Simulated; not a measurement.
Ionisation ladder of erbium, from Er44+ to Er65+. Each ion is in the ground configuration listed by NIST, and IE = E(next ion) - E(this ion). All-electron calculation, non-relativistic Kohn-Sham, LDA (Slater exchange, Perdew-Wang correlation), spin-unpolarised, spherical densities, point nucleus; relativity is left out, which matters for an element this heavy. Program: a radial shooting solver on a logarithmic mesh with Libxc functionals.

\begin{tabular}{lrrrrrrrr}
species & configuration & E (hartree) & IE, Delta-SCF (eV) & -e(HOMO) (eV) & HOMO & IE, NIST (eV) & kind & error (eV) \\ \hline
Er44+ & [Ar] 3d6 & -10998.9246 & 3639.1 & 3579.6 & 3d & 3624 & theory & +15.1 \\
Er45+ & [Ar] 3d5 & -10865.1901 & 3759.1 & 3698.9 & 3d & 3742 & theory & +17.1 \\
Er46+ & [Ar] 3d4 & -10727.0460 & 3880.4 & 3819.5 & 3d & 3916 & theory & -35.6 \\
Er47+ & [Ar] 3d3 & -10584.4422 & 4003.1 & 3941.6 & 3d & 4038 & theory & -34.9 \\
Er48+ & [Ar] 3d2 & -10437.3292 & 4127.1 & 4064.9 & 3d & 4170 & theory & -42.9 \\
Er49+ & [Ar] 3d1 & -10285.6594 & 4252.4 & 4189.6 & 3d & 4294 & theory & -41.6 \\
Er50+ & [Ar] & -10129.3863 & 4588.0 & 4533.4 & 3p & 4639 & theory & -51.0 \\
Er51+ & [Ne] 3s2 3p5 & -9960.7821 & 4697.5 & 4642.6 & 3p & 4748 & theory & -50.5 \\
Er52+ & [Ne] 3s2 3p4 & -9788.1520 & 4807.5 & 4752.5 & 3p & 4866 & theory & -58.5 \\
Er53+ & [Ne] 3s2 3p3 & -9611.4778 & 4918.0 & 4862.7 & 3p & 4978 & theory & -60.0 \\
Er54+ & [Ne] 3s2 3p2 & -9430.7456 & 5028.6 & 4973.3 & 3p & 5329 & theory & -300.4 \\
Er55+ & [Ne] 3s2 3p1 & -9245.9481 & 5139.1 & 5083.9 & 3p & 5455 & theory & -315.9 \\
Er56+ & [Ne] 3s2 & -9057.0891 & 5362.4 & 5311.4 & 3s & 5695 & theory & -332.6 \\
Er57+ & [Ne] 3s1 & -8860.0238 & 5460.7 & 5412.9 & 3s & 5815 & theory & -354.3 \\
Er58+ & [Ne] & -8659.3480 & 12817.9 & 12669.3 & 2p & 12918 & theory & -100.1 \\
Er59+ & [He] 2s2 2p5 & -8188.2993 & 13116.3 & 12966.8 & 2p & 13217 & theory & -100.7 \\
Er60+ & [He] 2s2 2p4 & -7706.2827 & 13416.3 & 13266.1 & 2p & 13548 & theory & -131.7 \\
Er61+ & [He] 2s2 2p3 & -7213.2418 & 13717.4 & 13566.7 & 2p & 13855 & theory & -137.6 \\
Er62+ & [He] 2s2 2p2 & -6709.1363 & 14018.9 & 13868.2 & 2p & 15146 & theory & -1127.1 \\
Er63+ & [He] 2s2 2p1 & -6193.9527 & 14319.3 & 14169.4 & 2p & 15511 & theory & -1191.7 \\
Er64+ & [He] 2s2 & -5667.7268 & 14739.0 & 14616.6 & 2s & 15971 & theory & -1232.0 \\
Er65+ & [He] 2s1 & -5126.0768 & 14970.6 & 14859.7 & 2s & 16274.6 & theory & -1304.0 \\
\end{tabular}

Reference values: NIST Atomic Spectra Database (exp. = measured, semi-emp. = semi-empirical, theory = theoretical value adopted there). The ionisation energy per charge of the ion left behind rises most, in proportion, at Er58+ ([Ne]), from 94.149 to 217.25 eV. Relativity is left out here, which matters for elements this heavy. Spin polarisation and multiplet splitting are left out, so open shells lie too high by an amount that depends on their filling.

Beside tabulated values, note that spin-unpolarised runs miss the spin-polarisation part of the exchange energy of open shells.

Cost: 23 timed runs behind this took 0.02 to 0.06 s of wall time each (median 0.05 s), on one thread (processor not recorded).
